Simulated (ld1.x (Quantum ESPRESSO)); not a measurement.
**Plane-wave convergence, TM potential for polonium (Po)**

- Element: polonium (Po)
- Generator: ld1.x (Quantum ESPRESSO) 7.5
- Type: norm-conserving Troullier–Martins (Kleinman–Bylander form)
- Functional: PBEsol
- Relativity: scalar-relativistic
- Frozen core: [Xe] 4f14 5d10
- Valence charge: 6
- Reference configuration: 6s1.5 6p4.5
- Partial waves: 6s (bound): rc 1.95 bohr; 6p (bound): rc 2.50 bohr; 6d channel at -0.05 Ry: rc 2.20 bohr
- Local potential: all-electron potential smoothed inside 1.75 bohr (lloc = -1)
- Core correction: a·sin(br)/r model core, default radius (core density twice the valence density)

The pseudo-atom Hamiltonian at the reference potential is diagonalised in spherical Bessel functions j_l(qr) that vanish at 20 bohr, with q² up to the cutoff. All-electron valence levels (Ry): 6s -1.2840, 6p -0.4392.

**Question.** How do the lowest levels (Ry) of each channel move with the cutoff, and are there ghosts?

**Answer.**

| cutoff (Ry) | s #1 | s #2 | p #1 | d #1 | f #1 | Σ f·Δε (mRy) |
| --- | --- | --- | --- | --- | --- | --- |
| 8 | -1.2496 | -0.0966 | -0.4303 | 0.0585 | 0.1122 | 92.0 |
| 10 | -1.2594 | -0.4574 | -0.4340 | 0.0582 | 0.1122 | 60.4 |
| 12 | -1.3168 | -1.1746 | -0.4369 | 0.0581 | 0.1122 | 59.7 |
| 15 | -2.0475 | -1.2568 | -0.4387 | 0.0581 | 0.1122 | 43.3 |
| 18 | -3.0570 | -1.2676 | -0.4389 | 0.0580 | 0.1122 | 26.2 |
| 21 | -3.5379 | -1.2731 | -0.4389 | 0.0580 | 0.1122 | 17.9 |
| 30 | -4.1494 | -1.2819 | -0.4391 | 0.0576 | 0.1122 | 3.5 |
| 35 | -4.2637 | -1.2834 | -0.4392 | 0.0573 | 0.1122 | 1.1 |
| 40 | -4.2994 | -1.2836 | -0.4392 | 0.0569 | 0.1122 | 0.9 |
| 45 | -4.3060 | -1.2836 | -0.4392 | 0.0567 | 0.1122 | 0.7 |
| 50 | -4.3082 | -1.2837 | -0.4392 | 0.0563 | 0.1122 | 0.5 |
| 400 | -4.3086 | -1.2840 | -0.4392 | 0.0557 | 0.1122 | 0.0 |

Result: ghost state, extra bound levels that the all-electron valence spectrum of the same l lacks: s at -58.6 eV (a true bound ghost makes a file unfit for plane-wave use); 10 mRy is reached at 30 Ry and 1 mRy at 40 Ry.

Its largest configuration-test error is -402 meV.

Time and hardware: the run behind this needed 2.2 s of wall time on one thread (processor not recorded).
